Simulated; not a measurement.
Results at the PBE0-D4/def2-TZVP geometry: size of the dipole moment (PBE/def2-TZVPP) 2.46 D; LUMO energy (ωB97M-V/def2-TZVPP) 0.72 eV; HOMO energy (B3LYP/def2-TZVPP) -7.08 eV.

Which molecule gave them?
A. `F[CH]1[O][GeH2]1`
B. `OC#C[SiH3]`
C. `CC([SiH3])BF`
D. `OCNCO`

A. The others give `OCNCO`: 2.81, 2.24, -6.97; `CC([SiH3])BF`: 1.41, 1.11, -8.20; `OC#C[SiH3]`: 2.37, 1.68, -7.11.

B3LYP here is the variant with VWN-RPA as its local correlation; programs differ in this.

Wall-clock times of runs on species here: PBE0-D4/def2-TZVP vibrational analysis (3 runs), 54 s to 2.5 min each. They ran on 4 threads of Intel Xeon 6975P-C (where recorded). Some shared hosts; development build.
